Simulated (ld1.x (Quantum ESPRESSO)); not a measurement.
revPBE RRKJ dataset for N (Z = 7), scalar-relativistic all-electron reference.

* Element: N (Z = 7)
* Generator: ld1.x (Quantum ESPRESSO) 7.5
* Type: norm-conserving RRKJ (Kleinman–Bylander form)
* Functional: revPBE
* Relativity: scalar-relativistic
* Frozen core: [He]
* Valence charge: 5
* Reference configuration: 2s1.5 2p3.5
* Partial waves: 2p (bound): rc 2.55 bohr; 3d channel at 0.3 Ry: rc 2.60 bohr; 2s (bound): rc 0.85 bohr
* Local potential: the s channel
* Core correction: none

Task: Does the generator finish with these settings?

Result: Yes, a potential is produced and its reference levels are reproduced.

Task: Estimate the cutoffs (Ry, on a coarse ladder) from which the occupation-weighted sum of valence levels, in a spherical-Bessel basis at the reference potential, stays within 10 and 1 mRy of its value at 400 Ry.

Result: 50 Ry and 140 Ry.

Task: What does a ghost test show?

Result: No extra level below or beside the all-electron valence levels (p, d, s, f tested).

Task: Which valence shell sets the plane-wave cutoff?

Result: 2s: its level needs 120 Ry to come within 1 mRy, against 21 Ry for 2p.

Task: Tests: 2s2 2p3; 2s2 2p2; 2s2 2p1; 2s1 2p4; 2s1 2p3; 2s2 2p0; 2s2 2p3.3. Which has the largest error in its energy relative to the reference configuration, and how large is it?

Result: 2s2 2p0, with +5363 meV (all-electron minus pseudo) on +83.50 eV.

Timing: the run behind this took 0.68 s on one thread (processor not recorded).
